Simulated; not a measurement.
Reaction (redistribution): `O[SiH](O)CCl` + `B[Si](F)(F)[SiH3]` → `O[SiH]([SiH3])CCl` + `B[Si](O)(F)F`

Isolated molecules relaxed with PBE0-D4/def2-TZVP; ΔE leaves out vibrations. CBS: MP2 limit from def2 TZ/QZ plus the TZ coupled-cluster correction, frozen cores. Each species was taken in one conformer, which may not be the lowest.

`O[SiH](O)CCl`:

```xyz
10

O    -0.578    1.564   -0.572
Si   -0.494   -0.071   -0.498
O     0.141   -0.604   -1.906
C     0.581   -0.552    0.967
Cl   -0.124    0.221    2.425
H    -0.698    2.024    0.261
H    -1.815   -0.720   -0.348
H     0.779   -0.041   -2.347
H     1.608   -0.194    0.875
H     0.601   -1.627    1.145
```

`B[Si](F)(F)[SiH3]`:

Cartesian coordinates in Å:
```
B 1.857 0.525 -0.564
Si -0.106 0.838 -0.283
F -0.366 2.076 0.698
F -0.838 1.223 -1.654
Si -1.192 -1.052 0.621
H 2.257 0.022 -1.571
H 2.641 0.734 0.312
H -0.557 -1.422 1.914
H -2.630 -0.747 0.845
H -1.067 -2.198 -0.318
```

`O[SiH]([SiH3])CCl`:

Cartesian coordinates in Å:
```
O -1.768 -0.789 -0.339
Si -0.573 0.211 0.197
Si 0.924 -1.102 1.431
C 0.291 1.013 -1.275
Cl -0.961 1.805 -2.286
H -2.385 -0.403 -0.966
H -1.116 1.329 1.019
H 1.512 -2.168 0.575
H 0.244 -1.730 2.594
H 2.028 -0.238 1.934
H 1.003 1.782 -0.975
H 0.802 0.289 -1.910
```

`B[Si](O)(F)F`:

Cartesian coordinates in Å:
```
B -0.397 -0.923 1.125
Si 0.020 0.105 -0.542
O 0.885 1.424 -0.159
F 0.824 -0.838 -1.542
F -1.262 0.561 -1.371
H -1.500 -1.298 1.381
H 0.481 -1.184 1.889
H 0.950 2.152 -0.781
```

```tsv
species	CCSD/CBS(def2) energy (Eh)
`O[SiH](O)CCl`	-940.34177
`B[Si](F)(F)[SiH3]`	-805.60267
`O[SiH]([SiH3])CCl`	-1155.38351
`B[Si](O)(F)F`	-590.56803
```

Problem. Work out ΔE.

Solution. ΔE = (-1155.38351) + (-590.56803) − (-940.34177) − (-805.60267) = -0.00710 Eh = -4.5 kcal/mol. CCSD(T)/CBS gives -4.4 kcal/mol.

Largest T1 diagnostic among the species: 0.013.

Wall-clock times of runs on species here (8 to 12 atoms): PBE0-D4/def2-TZVP relaxation (4 runs), 18 to 46 s each; PBE0-D4/def2-TZVP vibrational analysis (2 runs), 1.7 to 2.1 min each. They ran on 2 to 4 threads of various AMD EPYC and Arm Neoverse processors. The hosts were shared with other jobs. The program was a development build.
